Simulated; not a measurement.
Species: the lawrencium ion Lr2+. Configuration: [Rn] 5f14 7d1 (not the ground configuration).

Method: scalar-relativistic Kohn-Sham, PBE, spin-polarised, spherical densities, finite nucleus; open shells are filled with parallel spins first (spin-orbit coupling, left out, can overturn this in heavy ions); Fermi nuclear charge, rms radius 5.95 fm (estimated from 0.836 A^(1/3) + 0.57 fm); computed with a radial shooting solver on a logarithmic mesh with Libxc functionals.

Energy parts (hartree):
| part | energy |
|---|---|
| total | -37490.8430 |
| kinetic | 46602.8909 |
| electron-nucleus | -97154.5285 |
| Hartree | 13642.2760 |
| exchange-correlation | -581.4814 |

Orbitals (lengths in bohr, moments of r in powers of bohr):
[
 {"orbital": "1s up", "occ.": "1", "eigenvalue (hartree)": "-5650.880", "<r>": "0.01143", "<1/r>": "153.0"},
 {"orbital": "1s down", "occ.": "1", "eigenvalue (hartree)": "-5650.880", "<r>": "0.01143", "<1/r>": "153.0"},
 {"orbital": "2s up", "occ.": "1", "eigenvalue (hartree)": "-1106.306", "<r>": "0.04790", "<1/r>": "36.15"},
 {"orbital": "2s down", "occ.": "1", "eigenvalue (hartree)": "-1106.306", "<r>": "0.04790", "<1/r>": "36.15"},
 {"orbital": "2p up", "occ.": "3", "eigenvalue (hartree)": "-876.4850", "<r>": "0.04633", "<1/r>": "27.99"},
 {"orbital": "2p down", "occ.": "3", "eigenvalue (hartree)": "-876.4849", "<r>": "0.04633", "<1/r>": "27.99"},
 {"orbital": "3s up", "occ.": "1", "eigenvalue (hartree)": "-289.5658", "<r>": "0.1241", "<1/r>": "13.14"},
 {"orbital": "3s down", "occ.": "1", "eigenvalue (hartree)": "-289.5657", "<r>": "0.1241", "<1/r>": "13.14"},
 {"orbital": "3p up", "occ.": "3", "eigenvalue (hartree)": "-227.3381", "<r>": "0.1312", "<1/r>": "10.90"},
 {"orbital": "3p down", "occ.": "3", "eigenvalue (hartree)": "-227.3381", "<r>": "0.1312", "<1/r>": "10.90"},
 {"orbital": "3d up", "occ.": "5", "eigenvalue (hartree)": "-182.5657", "<r>": "0.1201", "<1/r>": "9.952"},
 {"orbital": "3d down", "occ.": "5", "eigenvalue (hartree)": "-182.5656", "<r>": "0.1201", "<1/r>": "9.952"},
 {"orbital": "4s up", "occ.": "1", "eigenvalue (hartree)": "-78.95175", "<r>": "0.2658", "<1/r>": "5.761"},
 {"orbital": "4s down", "occ.": "1", "eigenvalue (hartree)": "-78.95165", "<r>": "0.2658", "<1/r>": "5.761"},
 {"orbital": "4p up", "occ.": "3", "eigenvalue (hartree)": "-58.72749", "<r>": "0.2917", "<1/r>": "4.888"},
 {"orbital": "4p down", "occ.": "3", "eigenvalue (hartree)": "-58.72740", "<r>": "0.2917", "<1/r>": "4.888"},
 {"orbital": "4d up", "occ.": "5", "eigenvalue (hartree)": "-41.66074", "<r>": "0.3012", "<1/r>": "4.402"},
 {"orbital": "4d down", "occ.": "5", "eigenvalue (hartree)": "-41.66064", "<r>": "0.3012", "<1/r>": "4.402"},
 {"orbital": "4f up", "occ.": "7", "eigenvalue (hartree)": "-24.73902", "<r>": "0.2897", "<1/r>": "4.060"},
 {"orbital": "4f down", "occ.": "7", "eigenvalue (hartree)": "-24.73892", "<r>": "0.2897", "<1/r>": "4.060"},
 {"orbital": "5s up", "occ.": "1", "eigenvalue (hartree)": "-19.03034", "<r>": "0.5354", "<1/r>": "2.685"},
 {"orbital": "5s down", "occ.": "1", "eigenvalue (hartree)": "-19.03009", "<r>": "0.5354", "<1/r>": "2.685"},
 {"orbital": "5p up", "occ.": "3", "eigenvalue (hartree)": "-12.48681", "<r>": "0.6104", "<1/r>": "2.259"},
 {"orbital": "5p down", "occ.": "3", "eigenvalue (hartree)": "-12.48660", "<r>": "0.6104", "<1/r>": "2.259"},
 {"orbital": "5d up", "occ.": "5", "eigenvalue (hartree)": "-6.55891", "<r>": "0.7020", "<1/r>": "1.903"},
 {"orbital": "5d down", "occ.": "5", "eigenvalue (hartree)": "-6.55870", "<r>": "0.7020", "<1/r>": "1.903"},
 {"orbital": "5f up", "occ.": "7", "eigenvalue (hartree)": "-1.18114", "<r>": "0.9829", "<1/r>": "1.351"},
 {"orbital": "5f down", "occ.": "7", "eigenvalue (hartree)": "-1.18039", "<r>": "0.9828", "<1/r>": "1.351"},
 {"orbital": "6s up", "occ.": "1", "eigenvalue (hartree)": "-3.34713", "<r>": "1.172", "<1/r>": "1.138"},
 {"orbital": "6s down", "occ.": "1", "eigenvalue (hartree)": "-3.34578", "<r>": "1.171", "<1/r>": "1.138"},
 {"orbital": "6p up", "occ.": "3", "eigenvalue (hartree)": "-1.83811", "<r>": "1.487", "<1/r>": "0.8679"},
 {"orbital": "6p down", "occ.": "3", "eigenvalue (hartree)": "-1.83593", "<r>": "1.487", "<1/r>": "0.8680"},
 {"orbital": "7d up", "occ.": "1", "eigenvalue (hartree)": "-0.29639", "<r>": "5.750", "<1/r>": "0.2207"}
]

The highest occupied level is 7d up at -8.065 eV. The spin density at the nucleus is -3.241 e/bohr^3 (1s -0.022, 2s -0.160, 3s 0.057, 4s 0.101, 5s 0.060, 6s -3.277).

Timing: the run behind this took 0.54 s of wall time on one thread (processor not recorded).
